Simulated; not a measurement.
The numbers below are computed, except where a source is named.
Hs+, configuration [Rn] 5f14 6d5 7s2. Level of theory: Dirac Kohn-Sham, BLYP, spin-unpolarised, spherical densities, point nucleus; open shells are shared between the two j in proportion to 2j + 1 (a radial shooting solver on a logarithmic mesh with Libxc functionals).

Normalised radial functions P(r) = r R(r) (large component), r in bohr:

r           6d3/2    6d5/2
0.002198   0.0003   0.0001
0.002579   0.0005   0.0002
0.003003   0.0007   0.0002
0.003524   0.0010   0.0004
0.004102   0.0013   0.0006
0.004775   0.0019   0.0008
0.005604   0.0027   0.0013
0.006524   0.0038   0.0019
0.007656   0.0054   0.0030
0.008913   0.0076   0.0044
0.01046    0.0108   0.0066
0.01218    0.0150   0.0097
0.01418    0.0208   0.0141
0.01663    0.0291   0.0205
0.01937    0.0396   0.0289
0.02273    0.0540   0.0408
0.02646    0.0712   0.0555
0.03105    0.0932   0.0748
0.03614    0.1172   0.0968
0.04208    0.1427   0.1212
0.04938    0.1682   0.1470
0.05748    0.1864   0.1679
0.06746    0.1927   0.1799
0.07853    0.1793   0.1751
0.09216    0.1383   0.1457
0.1073     0.0712   0.0907
0.1249    -0.0192   0.0111
0.1466    -0.1250  -0.0882
0.1706    -0.2124  -0.1774
0.2002    -0.2603  -0.2374
0.2331    -0.2393  -0.2365
0.2735    -0.1372  -0.1601
0.3185     0.0203  -0.0239
0.3707     0.1967   0.1420
0.4351     0.3427   0.2945
0.5065     0.3899   0.3651
0.5944     0.3127   0.3249
0.6919     0.1281   0.1776
0.812     -0.1376  -0.0576
0.9453    -0.4001  -0.3062
1.1       -0.6201  -0.5295
1.291     -0.7687  -0.6973
1.503     -0.8188  -0.7752
1.764     -0.7847  -0.7732
2.054     -0.6916  -0.7073
2.41      -0.5577  -0.5941
2.806     -0.4209  -0.4676
3.267     -0.2939  -0.3419
3.833     -0.1838  -0.2257
4.463     -0.1067  -0.1390
5.237     -0.0533  -0.0745
6.097     -0.0241  -0.0362
7.154     -0.0088  -0.0146
8.329     -0.0029  -0.0052

6d3/2: eigenvalue -15.257 eV, 3 radial nodes at r = 0.121, 0.313, 0.750 bohr, <r> = 1.89 bohr, 90 % of the charge inside 2.86 bohr. 6d5/2: eigenvalue -13.129 eV, 3 radial nodes at r = 0.127, 0.326, 0.783 bohr, <r> = 2.03 bohr, 90 % of the charge inside 3.10 bohr.

Timing: the calculation behind this took 0.3 s on one thread (processor not recorded).
